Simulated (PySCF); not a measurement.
Someone meant to run PySCF with HF/cc-pVDZ on F$_{2}$Ga, doublet, geometry from GFN2-xTB (such geometries of metal compounds can be far from the true shape) (the spin is typed, not shown lowest).

PySCF was given this input:
```python
from pyscf import gto, scf

mol = gto.Mole()
mol.atom = '''
Ga    0.21410462    0.09889191    0.08110646
F     0.10170644    0.25071804   -0.12044580
F    -0.20225488   -1.45169378    0.98320855
'''
mol.basis = 'cc-pvdz'
mol.charge = 0
mol.spin = 1
mol.verbose = 3
mol.build()

mf = scf.UHF(mol)
mf.kernel()
```

Output, abridged:

```
converged SCF energy = -2005.18898329609  <S^2> = 0.75704706  2S+1 = 2.0070347
```

Task: Why isn't this the intended calculation, and what should change?

Result: Atom 2 was placed far too close to atom 1. The run ends without an error, but with the wrong result: -2005.18898 Eh against -2122.14544 Eh for the correct input (116.96 Eh). Signs: nuclear repulsion 635.53 Eh in place of 172.86 Eh. Mend: move it back to a bonding distance.
```diff
 mol.atom = '''
-Ga    0.21410462    0.09889191    0.08110646
-F     0.10170644    0.25071804   -0.12044580
-F    -0.20225488   -1.45169378    0.98320855
+    Ga    0.214105    0.098892    0.081106
+    F    -0.535217    1.111066   -1.262575
+    F    -0.202255   -1.451694    0.983209
 '''
```
